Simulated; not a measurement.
Values are calculated unless marked as measured or tabulated.
All-electron atom: Tl II in [Xe] 4f14 5d9 6s2 6p1 (not the ground configuration).

Code: a radial shooting solver on a logarithmic mesh with Libxc functionals. Model: scalar-relativistic Kohn-Sham, BLYP, spin-polarised, spherical densities, finite nucleus; open shells are filled with parallel spins first (spin-orbit coupling, left out, can overturn this in heavy ions); Fermi nuclear charge, rms radius 5.4759 fm.

Energy parts (eV):
part                       energy
total                  -550785.10
kinetic                 619992.39
electron-nucleus      -1372217.70
Hartree                 211747.39
exchange-correlation    -10307.18

Orbitals (lengths in bohr, moments of r in powers of bohr; <r^-3> diverges for s and p1/2; r(90%) holds 90 % of the orbital's charge):
| orbital | occ. | eigenvalue (eV) | <r^2> | r(90%) | <r^-3> |
|---|---|---|---|---|---|
| 1s up | 1 | -85601.88 | 0.0003690 | 0.0299 | - |
| 1s down | 1 | -85601.87 | 0.0003690 | 0.0299 | - |
| 2s up | 1 | -15253.72 | 0.005606 | 0.107 | - |
| 2s down | 1 | -15253.62 | 0.005606 | 0.107 | - |
| 2p up | 3 | -13127.02 | 0.004754 | 0.102 | 28150 |
| 2p down | 3 | -13126.94 | 0.004754 | 0.102 | 28150 |
| 3s up | 1 | -3650.826 | 0.03608 | 0.260 | - |
| 3s down | 1 | -3650.781 | 0.03608 | 0.260 | - |
| 3p up | 3 | -3038.415 | 0.03727 | 0.268 | 6499 |
| 3p down | 3 | -3038.365 | 0.03727 | 0.268 | 6499 |
| 3d up | 5 | -2402.443 | 0.03087 | 0.252 | 795.5 |
| 3d down | 5 | -2402.366 | 0.03087 | 0.252 | 795.5 |
| 4s up | 1 | -824.7262 | 0.1731 | 0.561 | - |
| 4s down | 1 | -824.6201 | 0.1731 | 0.561 | - |
| 4p up | 3 | -623.8833 | 0.1981 | 0.605 | 1587 |
| 4p down | 3 | -623.7824 | 0.1981 | 0.605 | 1587 |
| 4d up | 5 | -388.0894 | 0.2233 | 0.655 | 171.1 |
| 4d down | 5 | -387.9732 | 0.2233 | 0.655 | 171.1 |
| 5s up | 1 | -144.0426 | 0.8586 | 1.25 | - |
| 5s down | 1 | -143.4440 | 0.8572 | 1.25 | - |
| 4f up | 7 | -127.1455 | 0.2628 | 0.745 | 34.16 |
| 4f down | 7 | -126.9958 | 0.2624 | 0.744 | 34.19 |
| 5p up | 3 | -88.9711 | 1.134 | 1.45 | 288.6 |
| 5p down | 3 | -88.2698 | 1.132 | 1.45 | 289.5 |
| 5d up | 5 | -27.4639 | 2.108 | 2.04 | 19.33 |
| 5d down | 4 | -26.6753 | 2.107 | 2.04 | 19.38 |
| 6s up | 1 | -18.9989 | 5.954 | 3.35 | - |
| 6s down | 1 | -18.2367 | 6.005 | 3.37 | - |
| 6p up | 1 | -10.0191 | 10.56 | 4.51 | 24.38 |
| 6p down | 0 | -9.3701 | 11.00 | 4.63 | 23.45 |

The highest occupied level is 6p up at -10.019 eV. Spin moment in Bohr magnetons: 2. Summed over all electrons, <r^2> = 58.10 bohr^2, which gives a Langevin (diamagnetic) susceptibility term of -46 x 10^-6 cm^3/mol. The spin density at the nucleus is -5.003 e/bohr^3 (1s -0.321, 2s -0.876, 3s 0.117, 4s 1.090, 5s -6.152, 6s 1.140).

The run behind this took 0.24 s of wall time on one thread (processor not recorded).
